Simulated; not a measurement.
Reactions of `B[SiH2][SiH](C)F`.

Computed with an electronic-structure code on PBE0-D4/def2-TZVP structures; ΔE is electronic, products minus reactants. CCSD(T)/CBS adds triple-zeta CCSD(T) − MP2 to the extrapolated MP2 energy (def2 sets, frozen cores). This one scheme is used for every species. Functionals use def2-TZVPP. One conformer a species, not always the lowest. Close contacts that the SMILES don't draw, and that count in the energies: Cl···B 2.25 Å in `B[SiH2][SiH](C)Cl`.

| reaction | ωB97X-V (eV) | CCSD(T)/CBS(def2) (eV) |
| --- | --- | --- |
| `B[SiH2][SiH](C)F` + HCl → `B[SiH2][SiH](C)Cl` + H–F | 0.42 | 0.36 |
| `B[SiH2][SiH](C)F` + `FCCl` → `B[SiH2]C(F)Cl` + `C[SiH2]F` | 0.23 | 0.22 |
| `B[SiH2][SiH](C)F` + NH₃ → `B[SiH2][SiH](C)N` + H–F | 0.96 | 0.90 |
| `B[SiH2][SiH](C)F` + NH₃ → `B[SiH2][SiH](N)F` + CH₄ | -0.71 | -0.70 |
| `B[SiH2][SiH](C)F` + HCl → `C[SiH](F)[SiH2]Cl` + BH₃ | -1.03 | -1.02 |

Largest T1 diagnostic: 0.014, for `B[SiH2][SiH](N)F`.

Wall-clock times of runs on species here: PBE0-D4/def2-TZVP relaxation (12 runs), 0.65 s to 1.9 min each. They ran on 2 to 4 threads of various AMD EPYC, Arm Neoverse and Intel Xeon processors (where recorded). Some shared hosts; development build.
